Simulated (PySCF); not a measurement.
# Computed structure and properties of [La(NCS)2]+

System: [La(NCS)2]+ (singlet); start: displaced along the imaginary mode (C2v). Method: PySCF 2.14.0, RKS r2SCAN, La lcecp-1-SVP with ECP46, N def2-SVP, C def2-SVP, S def2-SVP; non-relativistic Hamiltonian with scalar-relativistic core potentials where named; density fitting; no spin-orbit coupling.

Input of the relaxation:

```python
mol = gto.M(atom='''
La    -0.07254    -0.17925     0.00000
N      0.07940     0.19619     2.28370
C      0.09378     0.23174     3.50852
S      0.08761     0.21649     5.07207
N      0.07940     0.19619    -2.28370
C      0.09378     0.23174    -3.50852
S      0.08761     0.21649    -5.07207''',
    basis={'La': 'lcecp-1-SVP', 'N': 'def2-SVP', 'C': 'def2-SVP', 'S': 'def2-SVP'},
    ecp={'La': 'lcecp-1-SVP'},
    charge=1, spin=0)
mf = dft.RKS(mol, xc='R2SCAN')
mf.grids.atom_grid = (50, 194)  # f atoms: unpruned, at least (60, 302)
mf = mf.density_fit()  # fitting sets: La AutoAux, N def2-universal-JKFIT, C def2-universal-JKFIT, S def2-universal-JKFIT
mf.conv_tol = 1e-08; mf.max_cycle = 55
mf.kernel(dm0)  # dm0: converged density of the start geometry
# quasi-Newton relaxation in Cartesian coordinates to a largest gradient under 0.00045 Eh/bohr, steps kept in the point group
```

Run from Python with OMP_NUM_THREADS=2; the lines above give its settings. Where DIIS fails, smearing, a level shift and second-order steps follow.
It took 3.3 min on 2 threads of Intel(R) Xeon(R) Platinum 8488C (Sapphire Rapids) (shared host), from the converged density of the start.

Course of the relaxation:

```
step  energy above end (eV)  largest force component within the symmetry (eV/Å)
   0                 0.6081                                               0.552
   1                 0.5653                                               0.274
   2                 0.5189                                               0.441
   3                 0.4687                                               0.672
   4                 0.3772                                               1.334
   5                 0.2535                                               1.094
   6                 0.2005                                               0.918
   7                 0.1455                                               0.666
  18                 0.0033                                               0.194
  19                 0.0027                                               0.203
  20                 0.0003                                               0.063
  21                 0.0001                                               0.056
  22                 0.0001                                               0.026
  23                 0.0000                                               0.021
```
(The steps between are left out.)

Relaxed geometry (C2v):

```xyz
7

La   -0.6527   -1.6128    0.0000
N    -0.1563   -0.3862    1.7711
C     0.1556    0.3845    2.6699
S     0.5515    1.3628    3.8202
N    -0.1563   -0.3862   -1.7711
C     0.1556    0.3845   -2.6699
S     0.5515    1.3628   -3.8202
```

```tsv
contact	Å
La1–N2 (NCS)	2.211
La1–N5 (NCS)	2.211
```

On the finer grid (75, 302):

```yaml
HOMO: -10.01 eV
LUMO: -7.00 eV
Dipole_about_the_centre_of_mass: 7.95 D
Set_of_Mulliken_populations_of_La1_outside_the_core_potential: s 2.10, p 6.06, d 1.26, f 0.06
D3_BJ_dispersion_energy_not_in_the_energies: -0.070 eV
```

```
atom  Mulliken (e)  Löwdin (e)  spin (e)
 La1          1.51        1.29      0.00
  N2         -0.36       -0.29      0.00
  C3          0.07       -0.09      0.00
  S4          0.03        0.23      0.00
  N5         -0.36       -0.29      0.00
  C6          0.07       -0.09      0.00
  S7          0.03        0.23      0.00
```

The large-core potential holds the 4f shell empty.

No frequency check is given for this geometry.

Taking off one NCS (charge -1, singlet; the rest: singlet) in vacuum, both parts rigid, costs 12.31 eV; the small basis without counterpoise inflates it. Most of it is the attraction of opposite charges; other ways to part are cheaper, and one spin state was tried for the rest.

Rigid scan of NCS along the line from its metal:

(distance to N2 (Å), energy (eV)): (1.91, 1.114), (2.01, 0.431), (2.11, 0.093), (2.21, 0.000), (2.31, 0.074), (2.41, 0.264), (2.61, 0.824), (2.91, 1.797), (3.31, 2.924), (3.81, 3.877)

One start shape was tried, so this needn't be the lowest isomer.
